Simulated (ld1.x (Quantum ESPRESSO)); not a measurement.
**Scattering properties, PAW potential for ytterbium**

ld1.x (Quantum ESPRESSO) 7.5 input, shortened:

```
&input
   title='Yb', zed=70., rel=2, dft='PZ', iswitch=3,
   config='[Xe] 4f14 5d0 6s2 6p0', rel_dist='average'
 /
 &inputp
   pseudotype=3, lpaw=.true., tm=.true., lloc=-2, rcloc=2.30,
   nlcc=.true., new_core_ps=.true.,
   which_augfun='BESSEL', rmatch_augfun=0.85
 /
8
5S  1  0   2.00   0.00  2.10  2.25  0.0
6S  2  0   2.00   0.00  2.10  2.25  0.0
5P  2  1   6.00   0.00  1.95  2.25  0.0
6P  3  1   0.00   0.00  1.95  2.25  0.0
5D  3  2   0.00   0.00  2.30  2.55  0.0
5D  3  2   0.00   1.85  2.30  2.55  0.0
4F  4  3  14.00   0.00  0.90  1.10  0.0
4F  4  3   0.00   3.85  0.90  1.10  0.0
 &test
   configts(1)='4f14 5s2 5p6 5d0 6s2 6p0'
 /
```

Open shells are filled in proportion to 2j + 1 (rel_dist='average').

The phase is arctan(r·u′/u) with u = r·R(r), unwrapped; energies in Ry, scanned from -6 to 5 Ry. A pole is an energy at which the radial function vanishes at the test radius. The pseudo phase is shifted by a multiple of π to meet the all-electron one at the reference energy, and phase errors are pseudo minus all-electron; the curves can meet again beyond the range given. Levels narrower than the energy grid can be missing from the lists of poles.

```csv
channel,radius (bohr),reference energy (Ry),"poles, all-electron","poles, pseudo",unbroken range about the reference energy with phases within 0.05 rad,phase error 1 Ry above the reference energy (rad)
s,2.74,-0.30,"-4.00, 2.78","-4.00, 2.74",the whole range,-0.001
p1/2,2.74,-0.10,"-2.23, 3.98","-2.23, 3.85",the whole range,-0.005
p3/2,2.74,-0.08,"-1.71, 4.52","-1.71, 4.34",the whole range,-0.002
d3/2,2.74,-0.07,0.89,0.89,the whole range,-0.000
d5/2,2.74,-0.06,0.97,0.97,the whole range,-0.000
f5/2,2.74,-0.29,"-0.26, 4.10","-0.26, 4.10",the whole range,+0.002
f7/2,2.74,-0.20,"-0.16, 4.13","-0.16, 4.13",the whole range,+0.002
```

The ghost test of this file was not conclusive.

Phases in the s channel:

| E (Ry) | all-electron | pseudo |
| --- | --- | --- |
| -6.00 | 1.404 | 1.404 |
| -5.48 | 1.392 | 1.392 |
| -4.96 | 1.374 | 1.374 |
| -4.44 | 1.333 | 1.333 |
| -3.92 | -1.666 | -1.666 |
| -3.40 | -1.766 | -1.766 |
| -2.88 | -1.801 | -1.801 |
| -2.36 | -1.839 | -1.839 |
| -1.84 | -1.890 | -1.890 |
| -1.32 | -1.973 | -1.973 |
| -0.80 | -2.133 | -2.133 |
| -0.28 | -2.549 | -2.549 |
| 0.24 | -3.592 | -3.593 |
| 0.76 | -4.262 | -4.263 |
| 1.28 | -4.494 | -4.496 |
| 1.80 | -4.604 | -4.605 |
| 2.32 | -4.670 | -4.672 |
| 2.84 | -4.717 | -4.721 |
| 3.36 | -4.756 | -4.762 |
| 3.88 | -4.794 | -4.803 |
| 4.40 | -4.834 | -4.849 |
| 4.92 | -4.884 | -4.914 |

Time and hardware: the calculation behind this took 4 s of wall time on one thread (processor not recorded).
